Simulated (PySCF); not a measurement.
Precursor series Hf NH2-N(CH3)2. Gas-phase values, no solvent. One relaxed conformer stands for each flexible species; it need not be the lowest.

The LUMO from two functionals at the same geometries (PBE-D3(BJ)/def2-SVP), both in PySCF: PBE-D3(BJ)/def2-TZVP and TPSSh-D3(BJ)/def2-TZVP. 

```csv
species,TPSSh-D3(BJ)/def2-TZVP (eV)
0 of 4 NH2 replaced by N(CH3)2 ([Hf(NH2)4]),-0.09
2 of 4 NH2 replaced by N(CH3)2 ([Hf(NH2)2(N(CH3)2)2]),0.00
4 of 4 NH2 replaced by N(CH3)2 ([Hf(N(CH3)2)4]),-0.02
```

### Question
What does PBE-D3(BJ)/def2-TZVP give for each?

### Answer

- 0 of 4 NH2 replaced by N(CH3)2 ([Hf(NH2)4]): -0.57
- 2 of 4 NH2 replaced by N(CH3)2 ([Hf(NH2)2(N(CH3)2)2]): -0.51
- 4 of 4 NH2 replaced by N(CH3)2 ([Hf(N(CH3)2)4]): -0.54
Over these rows, drawn at random from the members with no instability flagged (it was tested for open shells, ions and some series alone), PBE minus TPSSh-D3(BJ): mean -0.50 eV, from -0.53 eV to -0.48 eV.
